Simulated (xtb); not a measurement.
Here is a job for xtb.
```
$ xtb mol.xyz --gfn 2 --uhf 2 --gbsa thf --json

# file mol.xyz
13

Si     0.29588846     1.70251023     0.48373777
N     -0.00000000     0.00000000     0.00000000
Si    -1.65400544    -0.53010415    -0.45094223
Si     1.35811698    -1.17240608    -0.03279554
H     -1.01382701     2.33135297     0.38956111
H      0.85534829     1.52194590     1.82432035
H      1.30231079     2.10473084    -0.50017945
H     -1.95043645     0.38073295    -1.55785906
H     -1.49893954    -1.94102467    -0.77486335
H     -2.39739895    -0.20205199     0.76664074
H      0.87160691    -2.19407132     0.89578860
H      1.31856941    -1.61128638    -1.42871119
H      2.51276655    -0.39032830     0.38530224
```

Question: What does this run give for the partial charges in atom order, dipole moment, total energy?

Answer: 
```json
{
 "partial_charges_in_atom_order": "Si1 0.43, N2 -0.44, Si3 0.43, Si4 0.43, H5 -0.11, H6 -0.09, H7 -0.09, H8 -0.09, H9 -0.11, H10 -0.09, H11 -0.09, H12 -0.09, H13 -0.11",
 "dipole_moment": "0.00 D",
 "total_energy": "-12.6030 Eh"
}
```
